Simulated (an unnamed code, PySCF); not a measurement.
Donor–acceptor adduct: BFH2 (SMILES BF) (first 4 atoms) with NH3 (SMILES N); geometry from B3LYP-D3(BJ)/def2-TZVP, rigid monomers moved along the line of their centres of mass till B1···N5 is 1.52 Å.
(charge 0, multiplicity 1):
```xyz
8

B     -0.126    -0.373     1.437
F      0.937     0.379     0.922
H     -1.221     0.094     1.209
H     -0.026    -1.566     1.253
N      0.091    -0.177     2.931
H      0.041     0.806     3.185
H      0.998    -0.533     3.222
H     -0.633    -0.681     3.434
```

Quantity: the interaction energy.

Interaction energies are E(AB) − E(A) − E(B) at the monomers' geometry in the complex; basis-set methods are counterpoise corrected.

Correlated levels freeze the cores. CBS: X⁻³ extrapolation of the correlation energy, Hartree–Fock from the larger set.

Run with the unnamed code with Gaussian orbitals; PySCF for the dispersion terms.

Costs are ratios of core time to PBE/def2-TZVPPD (roughly 2.9 s), for whole runs (searches for the state included, and forces where a run took them) on one shared machine, so rough; each difference counts from -32.82 kcal/mol (MP2/CBS(aug-cc-pVDZ, aug-cc-pVTZ) + ΔCCSD(T)/aug-cc-pVDZ, a level with limits of its own).

```tsv
level	basis functions	cost
PBE/def2-TZVPPD	199	×1
PBE-D3(BJ)/def2-TZVPPD	199	×1
B3LYP/def2-TZVPPD	199	×2
B3LYP-D3(BJ)/def2-TZVPPD	199	×2
PBE0/def2-TZVPPD	199	×2
PBE0-D3(BJ)/def2-TZVPPD	199	×2
r2SCAN/def2-TZVPPD	199	×2
r2SCAN-D3(BJ)/def2-TZVPPD	199	×2
wB97X-V/def2-TZVPPD	199	×3
MP2/aug-cc-pVTZ	253	×4
wB97M-V/def2-TZVPPD	199	×5
CCSD(T)/aug-cc-pVDZ	114	×6
```

Which is the cheapest listed level whose difference stays within 0.25 kcal/mol?

PBE/def2-TZVPPD (-0.03 kcal/mol, cost ×1).

Each difference (kcal/mol): PBE/def2-TZVPPD -0.03; PBE-D3(BJ)/def2-TZVPPD -1.27; B3LYP/def2-TZVPPD 2.47; B3LYP-D3(BJ)/def2-TZVPPD 0.41; PBE0/def2-TZVPPD -3.34; PBE0-D3(BJ)/def2-TZVPPD -4.36; r2SCAN/def2-TZVPPD -2.86; r2SCAN-D3(BJ)/def2-TZVPPD -3.18; wB97X-V/def2-TZVPPD -0.87; MP2/aug-cc-pVTZ -0.11; wB97M-V/def2-TZVPPD -1.05; CCSD(T)/aug-cc-pVDZ 5.62.
